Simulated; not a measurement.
`CC(F)C=[Se]` and `CC(F)[SiH2]N` differ in one atom or group.

PBE0-D4/def2-TZVP geometries, multiplicity 1. Each molecule was computed in one conformer, which needn't be the lowest.

Scalar relativity is left out up to krypton.

```csv
property,`CC(F)C=[Se]`
LUMO energy (ωB97M-V/def2-TZVPP) / eV,-0.48
size of the dipole moment (ωB97M-V/def2-TZVPP) / D,3.04
HOMO–LUMO gap (ωB97M-V/def2-TZVPP) / eV,8.04
LUMO energy (PBE/def2-TZVPP) / eV,-3.40
HOMO–LUMO gap (B3LYP/def2-TZVPP) / eV,3.33
HOMO–LUMO gap (PBE0/def2-TZVPP) / eV,3.76
```

(1) Give the same properties after the change, and the shifts. (Best estimate.)

Results:

(1) The calculation gave: 
```
                                          property  `CC(F)[SiH2]N`  shift
             LUMO energy (ωB97M-V/def2-TZVPP) / eV            1.87   2.35
size of the dipole moment (ωB97M-V/def2-TZVPP) / D            2.88  -0.16
           HOMO–LUMO gap (ωB97M-V/def2-TZVPP) / eV           11.51   3.47
                 LUMO energy (PBE/def2-TZVPP) / eV           -0.50   2.90
             HOMO–LUMO gap (B3LYP/def2-TZVPP) / eV            7.18   3.85
              HOMO–LUMO gap (PBE0/def2-TZVPP) / eV            7.67   3.91
```

With PBE0 the HOMO falls by 1.01 eV and the LUMO rises by 2.91 eV, so the gap widens by about 3.92 eV. PBE moves the HOMO by -0.77 eV and ωB97M-V by -1.14 eV. Dipoles are sizes alone; their direction can turn.

B3LYP here is the variant with VWN-RPA as its local correlation; programs differ in this.

Spin–orbit coupling is left out; it splits and shifts lone-pair levels of the heavy atoms by tenths of an eV.

Positive LUMOs are unbound, so they and the gaps depend on the basis.

Wall-clock times of runs on species here (10 to 13 atoms): PBE0-D4/def2-TZVPP single point (2 runs), 2.6 to 3.5 s each; wB97M-V/def2-TZVPP single point (2 runs), 11 to 14 s each; PBE0-D4/def2-TZVP relaxation (2 runs), 18 to 52 s each. They ran on 4 threads of Arm Neoverse V1 or Arm Neoverse V2. The hosts were shared, so the times are rough. The program was a development build.
